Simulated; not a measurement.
Initial-state core-level shifts of the radium ion Ra+ when its valence configuration changes from [Rn] 7s1. Method: Dirac Kohn-Sham, PBE, spin-unpolarised, spherical densities, finite nucleus; open shells fill j = l - 1/2 first; Fermi nuclear charge, rms radius 5.7211 fm; computed with a radial shooting solver on a logarithmic mesh with Libxc functionals. Shifts are changes of the shell-averaged eigenvalues in eV (positive: less bound); the change of the density at the nucleus, which sets a Mossbauer isomer shift, is in e/bohr^3, on a base of 4.434e+06.

[
 {"valence": "7p1", "1s": "-1.002", "3p": "-1.007", "4s": "-1.007", "6p": "-0.923", "density at nucleus": "-95.8"},
 {"valence": "5f1", "1s": "+0.659", "3p": "+0.851", "4s": "+0.853", "6p": "+0.308", "density at nucleus": "-122.3"},
 {"valence": "6d1", "1s": "+1.092", "3p": "+1.141", "4s": "+1.136", "6p": "+1.014", "density at nucleus": "-112.9"},
 {"valence": "6d0.5 7p0.5", "1s": "+0.068", "3p": "+0.091", "4s": "+0.088", "6p": "+0.057", "density at nucleus": "-105.3"},
 {"valence": "7s0.5 7p0.5", "1s": "-0.502", "3p": "-0.505", "4s": "-0.505", "6p": "-0.465", "density at nucleus": "-47.5"},
 {"valence": "5f0.5 7s0.5", "1s": "+0.582", "3p": "+0.693", "4s": "+0.693", "6p": "+0.352", "density at nucleus": "-64.7"}
]

Cost: 7 timed runs behind this needed 0.19 to 0.35 s of wall time each (median 0.22 s), on one thread (processor not recorded).
